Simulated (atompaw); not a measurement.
## Scattering properties, PAW (atompaw) potential for Pa

atompaw 4.2.0.5 input, output lines left out:

```
Pa 91
GGA-PBE scalarrelativistic loggrid 2001 logderivrange -6 5 276
7 7 6 5 0 0
7 0 1.5
7 1 0
6 2 1
5 3 2
0 0 0
c
c
c
c
c
v
v
c
c
c
c
v
v
c
c
c
v
c
v
3
3.00 2.55 2.75 2.35
n
n
y
2.45
n
y
2.15
n
custom polynom vanderbiltortho sinc
bessel
2.85
3.00
2.50
3.00
3.00
3.00
3.00
3.00
```

The phase is arctan(r·u′/u) with u = r·R(r), unwrapped; energies in Ry, scanned from -6 to 5 Ry. A pole is an energy at which the radial function vanishes at the test radius. The pseudo phase is shifted by a multiple of π to meet the all-electron one at the reference energy, and phase errors are pseudo minus all-electron; the curves can meet again beyond the range given. Levels narrower than the energy grid can be missing from the lists of poles.

```csv
channel,radius (bohr),reference energy (Ry),"poles, all-electron","poles, pseudo",unbroken range about the reference energy with phases within 0.05 rad,phase error 1 Ry above the reference energy (rad)
s,3.01,-0.48,"-3.49, 2.43","-3.49, 2.25",below 3.4,-0.006
p,3.01,-0.23,"-1.58, 4.22","-1.58, 4.18",the whole range,+0.000
d,3.01,-0.37,0.73,0.73,the whole range,-0.000
f,3.01,-0.38,"-0.23, 3.82","-0.23, 4.06",below 4.8,+0.015
```

Phases in the p channel:

```
E (Ry)  all-electron  pseudo
 -6.00         1.420   1.420
 -5.76         1.416   1.416
 -5.52         1.411   1.411
 -5.28         1.406   1.406
 -5.04         1.401   1.401
 -4.80         1.395   1.395
 -4.56         1.388   1.388
 -4.32         1.380   1.380
 -4.08         1.371   1.371
 -3.84         1.360   1.360
 -3.60         1.347   1.347
 -3.36         1.330   1.330
 -3.12         1.308   1.308
 -2.88         1.275   1.275
 -2.64         1.221   1.221
 -2.40         1.107   1.107
 -2.16         0.683   0.683
 -1.92        -1.050  -1.050
 -1.68        -1.508  -1.508
 -1.44        -1.631  -1.631
 -1.20        -1.695  -1.695
 -0.96        -1.741  -1.741
 -0.72        -1.782  -1.782
 -0.48        -1.823  -1.823
 -0.24        -1.870  -1.870
  0.00        -1.929  -1.929
  0.24        -2.010  -2.010
  0.48        -2.132  -2.132
  0.72        -2.336  -2.336
  0.96        -2.708  -2.707
  1.20        -3.297  -3.296
  1.44        -3.838  -3.837
  1.68        -4.153  -4.153
  1.92        -4.327  -4.327
  2.16        -4.433  -4.433
  2.40        -4.503  -4.504
  2.64        -4.553  -4.554
  2.88        -4.592  -4.592
  3.12        -4.622  -4.623
  3.36        -4.647  -4.648
  3.60        -4.668  -4.669
  3.84        -4.686  -4.688
  4.08        -4.703  -4.705
  4.32        -4.718  -4.721
  4.56        -4.733  -4.737
  4.80        -4.747  -4.752
```

The atompaw run behind this needed 15 s (wall time) on one thread (processor not recorded).
